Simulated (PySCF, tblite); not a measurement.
Isomers of C4H5N3O, one GFN2-xTB conformer each. Single-point energies are computed at PBE0/pcSseg-1 (PySCF, gas phase, no added dispersion term), electronic only.

```tsv
SMILES	GFN2-xTB relative energy (kJ/mol)
COc1cnncn1	49.3
Cn1cc(C=O)nn1	69.7
Cn1ncnc1C=O	0.0
```

Conformers: `[CH3:1][O:2][c:3]1[cH:4][n:5][n:6][cH:7][n:8]1` with C1–O2–C3–C4 180°; `[CH3:1][n:2]1[cH:3][c:4]([CH:5]=[O:6])[n:7][n:8]1` with C3–C4–C5–O6 0°; `[CH3:1][n:2]1[n:3][cH:4][n:5][c:6]1[CH:7]=[O:8]` with N5–C6–C7–O8 180°.

What does PBE0/pcSseg-1 give for the same structures?

```
       SMILES  PBE0/pcSseg-1 E (Eh)  PBE0/pcSseg-1 (kJ/mol)  GFN2-xTB (kJ/mol)  point group
  Cn1ncnc1C=O            -394.40578                     0.0                0.0           Cs
Cn1cc(C=O)nn1            -394.37888                    70.6               69.7            –
   COc1cnncn1            -394.37133                    90.5               49.3           Cs
```

Both levels put the same isomer lowest; measured from each level's own lowest isomer, the values differ by up to 41.2 kJ/mol (COc1cnncn1: 49.3 against 90.5). As drawn, the lowest has a C=O bond, which the highest lacks.

Which frontier levels, dipoles and rotational constants go with these structures?

```
       SMILES  HOMO (eV, PBE0/pcSseg-1)  LUMO (eV)  dipole (D)     A, B, C (MHz)
  Cn1ncnc1C=O                     -8.10      -2.22        1.30  3946, 2108, 1386
Cn1cc(C=O)nn1                     -7.60      -1.62        4.91  6126, 1384, 1137
   COc1cnncn1                     -6.93      -1.69        4.10  5649, 1687, 1310
```

What happens when harmonic zero-point energies from GFN2-xTB frequencies are added?

| SMILES | ZPE (kJ/mol) | electronic (kJ/mol) | with ZPE (kJ/mol) |
| --- | --- | --- | --- |
| Cn1ncnc1C=O | 246.0 | 0.0 | 0.0 |
| Cn1cc(C=O)nn1 | 244.2 | 70.6 | 68.9 |
| COc1cnncn1 | 244.4 | 90.5 | 88.8 |

The zero-point energies span 1.8 kJ/mol. The order is unchanged.

Wall time of the runs with 13 atoms in the input, where recorded: PBE0/pcSseg-1 NMR shielding in PySCF (3 runs), 14 to 56 s each. They ran on one thread of Arm Neoverse V2 or Intel Xeon Platinum 8488C (where recorded). Each time covers all that its run computed. Some hosts were shared, so the times are rough.
